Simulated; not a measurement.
Reactions of CH$_{8}$NSbSi, SMILES `N[CH]([SiH3])[SbH2]`.

Program: an electronic-structure code. Geometries: PBE0-D4/def2-TZVP. ΔE: electronic, gas phase. CCSD(T)/CBS is the MP2 limit (def2-TZVPP, def2-QZVPP) plus CCSD(T) − MP2 in def2-TZVPP, frozen cores. This one scheme is used for every species. DFT in def2-TZVPP. Elements past krypton have def2 core potentials. For Sb, Te outer-core shells are correlated without core-valence functions, which leaves a few kJ/mol of doubt a bond. One conformer a species, not always the lowest.

```json
{"reaction": "`N[CH]([SiH3])[SbH2]` + H₂Te → `[SbH2][TeH]` + `NC[SiH3]`", "CCSD(T)/CBS(def2) (eV)": "-1.07"}
{"reaction": "`N[CH]([SiH3])[SbH2]` + `N[SiH3]` → `NC([SiH3])N[SiH3]` + stibine", "CCSD(T)/CBS(def2) (eV)": "0.50"}
{"reaction": "`N[CH]([SiH3])[SbH2]` + H₂O → `[OH][SbH2]` + `NC[SiH3]`", "CCSD(T)/CBS(def2) (eV)": "-0.11"}
{"reaction": "`N[CH]([SiH3])[SbH2]` + CH₃SH → `C[S][SbH2]` + `NC[SiH3]`", "CCSD(T)/CBS(def2) (eV)": "?"}
{"reaction": "`N[CH]([SiH3])[SbH2]` + `N[SiH3]` → `[SiH3][NH][SbH2]` + `NC[SiH3]`", "CCSD(T)/CBS(def2) (eV)": "-0.13"}
{"reaction": "`N[CH]([SiH3])[SbH2]` + `NC=O` → `O=C[NH][SbH2]` + `NC[SiH3]`", "CCSD(T)/CBS(def2) (eV)": "?"}
{"reaction": "`N[CH]([SiH3])[SbH2]` + `[SiH3]S` → `NC([SiH3])S[SiH3]` + stibine", "CCSD(T)/CBS(def2) (eV)": "0.15"}
{"reaction": "`N[CH]([SiH3])[SbH2]` + `CNC(C)C` → `C[CH](C)[SbH2]` + `CNC(N)[SiH3]`", "CCSD(T)/CBS(def2) (eV)": "0.02"}
```

Question: Fill in the missing values. (An estimate is asked.)

Answer: The calculation gave: `N[CH]([SiH3])[SbH2]` + CH₃SH → `C[S][SbH2]` + `NC[SiH3]`: -0.66 eV; `N[CH]([SiH3])[SbH2]` + `NC=O` → `O=C[NH][SbH2]` + `NC[SiH3]`: -0.22 eV.

Largest T1 diagnostic: 0.017, for `O=C[NH][SbH2]`.

Wall times of runs on species here (3 to 16 atoms): PBE0-D4/def2-TZVPP single point (19 runs), 0.2 to 8 s each on 2 to 4 threads, plus one NVIDIA H100 GPU for 2 of the runs; PBE0-D4/def2-TZVP vibrational analysis (15 runs), 0.8 s to 3.5 min each on 2 to 4 threads. They ran on various AMD EPYC, Arm Neoverse and Intel Xeon processors (where recorded). Some hosts and some GPUs were shared, and the program was a development build.
